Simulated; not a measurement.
Bi IX, configuration [Xe] 4f14 5d(3/2: 3, 5/2: 4). Method: Dirac Kohn-Sham, relativistic LDA (MacDonald-Vosko exchange, VWN5 correlation), spin-unpolarised, spherical densities, finite nucleus; Fermi nuclear charge, rms radius 5.5211 fm; computed with a radial shooting solver on a logarithmic mesh with Libxc functionals.

Radial electron density D(r) = 4 pi r^2 rho(r):

r (bohr)  D(r) (e/bohr)
0.000803          9.682
0.001054          14.36
0.001395          21.23
0.001831          30.49
0.002422          43.19
0.003179          58.78
0.004207          77.49
0.005521          96.31
0.007306          112.7
0.009589          121.3
0.01269           120.1
0.01665           112.1
0.02204           108.2
0.02892           120.1
0.03827           144.6
0.05023           155.8
0.06646           138.8
0.08724           123.9
0.1154            140.1
0.1515            142.6
0.2005            101.0
0.2631            85.99
0.3482            99.69
0.457             74.43
0.6046            37.96
0.7936            26.39
1.05              18.09
1.378             7.519
1.824             1.556
2.394            0.1486
3.167          0.004268

D(r) has 4 maxima, at r = 0.0106, 0.0490, 0.135, 0.345 bohr, and minima at 0.0210, 0.0865, 0.247 bohr, inside which lie 2.04, 11.00, 30.16 electrons.

Time and hardware: the calculation behind this took 0.21 s of wall time on one thread (processor not recorded).
